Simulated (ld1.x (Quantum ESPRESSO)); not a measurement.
# How hard is this La (Z = 57) PAW potential?

- Element: lanthanum (La)
- Generator: ld1.x (Quantum ESPRESSO) 7.5
- Type: PAW
- Functional: PBE
- Relativity: scalar-relativistic
- Frozen core: [Kr] 4d10
- Valence charge: 11
- Reference configuration: 4f0 5s2 5p6 5d1 6s1.5 6p0.5
- Partial waves: 5s (bound): rcut 2.00, rcutus 2.25 bohr; 6s (bound): rcut 2.00, rcutus 2.25 bohr; 5p (bound): rcut 2.90, rcutus 3.45 bohr; 6p (bound): rcut 2.90, rcutus 3.45 bohr; 5d (bound): rcut 1.80, rcutus 2.45 bohr; 5d channel at 0.15 Ry: rcut 1.80, rcutus 2.45 bohr; 4f (bound, empty): rcut 0.85, rcutus 1.10 bohr; 4f channel at 0.1 Ry: rcut 0.85, rcutus 1.10 bohr
- Local potential: all-electron potential smoothed inside 2.55 bohr (lloc = -2)
- Core correction: Bessel-smoothed model core inside 1.16 bohr
- Augmentation charge: BESSEL, radius 0.95 bohr

The pseudo-atom Hamiltonian at the reference potential is diagonalised in spherical Bessel functions j_l(qr) that vanish at 20 bohr, with q² up to the cutoff. All-electron valence levels (Ry): 5s -2.9024, 6s -0.2935, 5p -1.6873, 6p -0.1187, 5d -0.2600, 4f -0.3607.

**Question.** How do the lowest levels (Ry) of each channel move with the cutoff, and are there ghosts?

**Answer.**

```json
{"cutoff (Ry)": "8", "s #1": "-2.8959", "s #2": "-0.2908", "s #3": "-0.0134", "p #1": "-1.6871", "p #2": "-0.0995", "p #3": "0.0372", "d #1": "-0.2302", "f #1": "0.0748", "f #2": "0.1788", "Σ f·Δε (mRy)": "58.2"}
{"cutoff (Ry)": "10", "s #1": "-2.9012", "s #2": "-0.2923", "s #3": "-0.0137", "p #1": "-1.6871", "p #2": "-0.1140", "p #3": "0.0314", "d #1": "-0.2483", "f #1": "0.0747", "f #2": "0.1785", "Σ f·Δε (mRy)": "19.5"}
{"cutoff (Ry)": "12", "s #1": "-2.9022", "s #2": "-0.2930", "s #3": "-0.0138", "p #1": "-1.6873", "p #2": "-0.1181", "p #3": "0.0296", "d #1": "-0.2564", "f #1": "0.0747", "f #2": "0.1783", "Σ f·Δε (mRy)": "5.5"}
{"cutoff (Ry)": "18", "s #1": "-2.9023", "s #2": "-0.2935", "s #3": "-0.0139", "p #1": "-1.6873", "p #2": "-0.1186", "p #3": "0.0294", "d #1": "-0.2599", "f #1": "0.0747", "f #2": "0.1778", "Σ f·Δε (mRy)": "0.6"}
{"cutoff (Ry)": "21", "s #1": "-2.9024", "s #2": "-0.2935", "s #3": "-0.0139", "p #1": "-1.6873", "p #2": "-0.1187", "p #3": "0.0294", "d #1": "-0.2599", "f #1": "0.0747", "f #2": "0.1776", "Σ f·Δε (mRy)": "0.3"}
{"cutoff (Ry)": "25", "s #1": "-2.9024", "s #2": "-0.2935", "s #3": "-0.0139", "p #1": "-1.6873", "p #2": "-0.1187", "p #3": "0.0294", "d #1": "-0.2600", "f #1": "0.0746", "f #2": "0.1773", "Σ f·Δε (mRy)": "0.2"}
{"cutoff (Ry)": "400", "s #1": "-2.9024", "s #2": "-0.2935", "s #3": "-0.0139", "p #1": "-1.6873", "p #2": "-0.1187", "p #3": "0.0294", "d #1": "-0.2600", "f #1": "-0.3608", "f #2": "0.0752", "Σ f·Δε (mRy)": "0.0"}
```

Result: no extra level below or beside the all-electron valence levels (s, p, d, f tested); 10 mRy is reached at 12 Ry and 1 mRy at 18 Ry.

The cutoffs count occupied waves only; the empty 4f level needs 100 Ry at the loose tolerance. Test run stopped at test 1 of 7 (negative rho).

The calculation behind this took 2.5 s of wall time on one thread (processor not recorded).
